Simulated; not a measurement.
Series: H-ended zinc-blende AlAs [110] rods of face-fused cages. All species are isolated molecules in the gas phase. Each species was relaxed from one start; no search for lower structures was made at this level. All members: neutral, multiplicity 1. Level: PBE-D3(BJ)/def2-SVP.  The removal energy is E(N − 1 electrons) − E(N electrons) at the parent's geometry; ε(HOMO) is measured against the vacuum level.

```
species                      −ε(HOMO) (eV)  vertical ionisation energy (Delta-SCF) (eV)
---------------------------  -------------  -------------------------------------------
Al23As23H52 rod of 10 cages           4.60                                         5.98
Al19As19H44 rod of 8 cages            4.79                                         6.24
Al15As15H36 rod of 6 cages            5.05                                     withheld
Al11As11H28 rod of 4 cages            5.39                                         7.06
Al7As7H20 rod of 2 cages              5.89                                         7.77
```

Task: Fit vertical ionisation energy (Delta-SCF) = a + b·x to the 4 complete rows by least squares, with x = −ε(HOMO) in eV. Give a, b and the rms residual, and predict the withheld value.

Result: Means of the 4 rows: x̄ = 5.1675, ȳ = 6.7625 eV. Σ(x − x̄)² = 1.0361 and Σ(x − x̄)(y − ȳ) = 1.4354, so b = 1.385 and a = ȳ − b·x̄ = -0.394 eV. The rms residual is 0.007 eV. At x = 5.05 the line gives 6.60 eV. The run for Al15As15H36 rod of 6 cages gave 6.58 eV, so the line is off by 0.02 eV, more than twice the rms residual.

Codes: unnamed code.
